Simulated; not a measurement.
Coulomb parameter of the 4d shell of the rhodium ion Rh3+ in the model configuration [Kr] 4d4 5p2, as a second difference U = [E(n + 0.25) + E(n - 0.25) - 2 E(n)] / (0.25)^2 with all orbitals relaxed. "Bare": the charge of the atom changes with n. "Screened": the 5p shell takes up the change at fixed total charge, which measures U(4d,4d) + U(5p,5p) - 2 U(4d,5p). All-electron calculation, scalar-relativistic Kohn-Sham, LDA (Slater exchange, Perdew-Wang correlation), spin-unpolarised, spherical densities, point nucleus. Program: a radial shooting solver on a logarithmic mesh with Libxc functionals. Estimate both.

Answer. U(bare) = 14.969 eV, U(screened by 5p) = 3.251 eV, against the Slater integral F0(4d,4d) = 19.089 eV with frozen orbitals.

Time and hardware: 5 timed runs behind this needed 0.1 to 0.11 s of wall time each (median 0.11 s), on one thread of Arm Neoverse V2. The hosts were shared, so the times are rough.
